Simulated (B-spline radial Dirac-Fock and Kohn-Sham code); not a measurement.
Auger decay of the N3 hole in Db²⁺

System: Db²⁺ in the configuration [Rn] 5f14 6d2 7s1 (predicted ground configuration).

Input of the calculation (task.json; shells as n, l, electrons):

```json
{"items": [{
  "Z": 105,
  "q": 2,
  "cfg": [[1, 0, 2], [2, 0, 2], [2, 1, 6], [3, 0, 2], [3, 1, 6], [3, 2, 10], [4, 0, 2], [4, 1, 6], [4, 2, 10], [4, 3, 14], [5, 0, 2], [5, 1, 6], [5, 2, 10], [5, 3, 14], [6, 0, 2], [6, 1, 6], [6, 2, 2], [7, 0, 1]],
  "A": 268,
  "rrms": 5.9599,
  "do": ["binding", "quiet", "decay"],
  "holes": ["K", "L1", "L2", "L3", "M1", "M2", "M3", "M4", "M5", "N1", "N2", "N3", "N4", "N5", "N6", "N7"]
}]}
```

Command: `python xray_run.py task.json out`

These are calculated numbers from a B-spline atomic structure program; the model is independent-particle radiative and Coulomb Auger rates from relativistic LDA hole-state orbitals, with Dirac-Fock energies. Kinetic energies are configuration averages from the vacuum level; the two-hole energies are estimated from single-hole states.

```
transition  kinetic energy (eV)  width (meV)  share (%)
   N3-N5O3                34.40         1450       13.8
   N3-N4O5                109.8          324        3.1
   N3-N5O4                175.6         1360       13.0
   N3-N5O5                196.5         1600       15.3
   N3-N7O1                279.4          343        3.3
   N3-N5P1                    –          277        2.6
   N3-N5O6                360.2          267        2.6
   N3-N5O7                363.9          319        3.0
   N3-N6O3                487.1          566        5.4
   N3-N7O3                511.2          684        6.5
```

A dash stands for an energy that rests on an unreliable hole state.

Coster-Kronig rates are the weakest part of this model and often come out 1.5 to 2.5 times too large. The listed channels hold 69 % of the non-radiative rate. Summed by principal shells, of 10.5 eV in all: NNO 78.9 %, NNP 11.4 %, NOO 7.6 %, NOP 1.2 %, NNN 0.6 %, NNQ 0.3 %.
